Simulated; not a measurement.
`[CH3][AlH][SiH2]F` + `FCS` → `[CH3][AlH][S]CF` + `F[SiH3]`  (cleavage of the Al–Si bond)

Gas-phase electronic energies from the program, PBE0-D4/def2-TZVP geometries. CCSD(T)/CBS adds triple-zeta CCSD(T) − MP2 to the extrapolated MP2 energy (def2 sets, frozen cores). This one scheme is used for every species. DFT in def2-TZVPP. B3LYP here is the variant with VWN-RPA as its local correlation; programs differ in this. Each species was taken in one conformer, which may not be the lowest.

```json
{"level": "PBE-D4", "ΔE (kcal/mol)": "-26.6", "difference from CCSD(T)/CBS": "3.8"}
{"level": "r2SCAN-D4", "ΔE (kcal/mol)": "-29.9", "difference from CCSD(T)/CBS": "0.5"}
{"level": "PBE0-D4", "ΔE (kcal/mol)": "-27.7", "difference from CCSD(T)/CBS": "2.7"}
{"level": "B3LYP-D4", "ΔE (kcal/mol)": "-29.3", "difference from CCSD(T)/CBS": "1.1"}
{"level": "ωB97X-V", "ΔE (kcal/mol)": "-29.1", "difference from CCSD(T)/CBS": "1.3"}
{"level": "ωB97M-V", "ΔE (kcal/mol)": "-30.8", "difference from CCSD(T)/CBS": "-0.4"}
{"level": "PBE0", "ΔE (kcal/mol)": "-27.4", "difference from CCSD(T)/CBS": "3.0"}
{"level": "B3LYP", "ΔE (kcal/mol)": "-28.6", "difference from CCSD(T)/CBS": "1.8"}
{"level": "HF/def2-TZVPP", "ΔE (kcal/mol)": "-31.1", "difference from CCSD(T)/CBS": "-0.7"}
{"level": "MP2/def2-TZVPP", "ΔE (kcal/mol)": "-33.0", "difference from CCSD(T)/CBS": "-2.6"}
{"level": "SCS-MP2/def2-TZVPP", "ΔE (kcal/mol)": "-32.0", "difference from CCSD(T)/CBS": "-1.6"}
{"level": "CCSD/def2-TZVPP", "ΔE (kcal/mol)": "-29.8", "difference from CCSD(T)/CBS": "0.6"}
{"level": "CCSD(T)/def2-TZVPP", "ΔE (kcal/mol)": "-30.1", "difference from CCSD(T)/CBS": "0.3"}
{"level": "HF/def2-QZVPP", "ΔE (kcal/mol)": "-31.0", "difference from CCSD(T)/CBS": "-0.6"}
{"level": "MP2/def2-QZVPP", "ΔE (kcal/mol)": "-33.1", "difference from CCSD(T)/CBS": "-2.7"}
{"level": "CCSD/CBS(def2)", "ΔE (kcal/mol)": "-30.1", "difference from CCSD(T)/CBS": "0.3"}
{"level": "CCSD(T)/CBS", "ΔE (kcal/mol)": "-30.4", "difference from CCSD(T)/CBS": "0"}
```

Largest T1 diagnostic among the species: 0.011.

From PBE to PBE0 (25 % exact exchange), in def2-TZVPP and without D4, ΔE moves by −1.2 kcal/mol.

CCSD(T)/CBS has its own doubt, a few kJ/mol and more with outer-core shells, so smaller differences from it don't rank the levels.

Wall times of runs on species here (5 to 11 atoms): PBE-D4/def2-TZVPP single point (4 runs), 0.65 to 3.2 s each on 2 to 4 threads; B3LYP-D4/def2-TZVPP single point (4 runs), 0.85 to 6 s each on 2 to 4 threads; B97M-V/def2-TZVPP single point (3 runs), 2.8 to 11 s each on 2 threads; CCSD(T)/def2-QZVPP single point, 13 s on 2 threads; PBE0-D4/def2-TZVP relaxation (4 runs), 2.8 to 42 s each on 2 to 4 threads; CCSD(T)/def2-TZVPP single point (4 runs), 1.4 s to 2.3 min each on 2 to 4 threads. They ran on Arm Neoverse V1 or Arm Neoverse V2 (where recorded). Some hosts were shared with other jobs. The program was a development build.
